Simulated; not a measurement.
Reactions of `[NH2][GeH]([F])[SiH3]`.

Computed with an electronic-structure code on PBE0-D4/def2-TZVP structures; ΔE is electronic, products minus reactants. CCSD(T)/CBS is the MP2 limit (def2-TZVPP, def2-QZVPP) plus CCSD(T) − MP2 in def2-TZVPP, frozen cores. This one scheme is used for every species. For Br, Ge outer-core shells are correlated without core-valence functions, which leaves a few kJ/mol of doubt a bond. Scalar relativity is left out up to krypton. Each species was taken in one conformer, which may not be the lowest. Close contacts that the SMILES don't draw, and that count in the energies: Br···B 2.32 Å in `BCBr`.

| reaction | MP2/CBS(def2) (kcal/mol) |
| --- | --- |
| `[NH2][GeH]([F])[SiH3]` + `C[S][Al]([Cl])[Cl]` → `C[S][GeH]([NH2])[F]` + `[SiH3][Al]([Cl])[Cl]` | 14.7 |
| `[NH2][GeH]([F])[SiH3]` + `CO[SiH2][AlH2]` → `[F][GeH]([AlH2])[SiH3]` + `CO[SiH2]N` | -19.7 |
| `[NH2][GeH]([F])[SiH3]` + `O[Si]S` → `[SiH3]O[Si]S` + `[NH2][GeH2][F]` | -22.5 |
| `[NH2][GeH]([F])[SiH3]` + `FC1(Cl)O[SiH2]1` → `[NH2][GeH]([F])[Cl]` + `FC1([SiH3])O[SiH2]1` | -26.9 |
| `[NH2][GeH]([F])[SiH3]` + `BCBr` → `[NH2][GeH2][F]` + `BC([SiH3])Br` | 3.5 |

Question: Give the CCSD(T)/CBS values in the same order. (Estimate.)

Answer: The calculation gave: 13.7, -18.8, -21.0, -25.9, 4.5 kcal/mol.

Largest T1 diagnostic: 0.015, for `FC1([SiH3])O[SiH2]1`.

Wall times of runs on species here (5 to 11 atoms): PBE0-D4/def2-TZVPP single point (15 runs), 1 to 17 s each; PBE0-D4/def2-TZVP vibrational analysis (9 runs), 34 s to 4.4 min each. They ran on 2 to 4 threads of various AMD EPYC and Arm Neoverse processors (where recorded). Some hosts were shared, and the program was a development build.
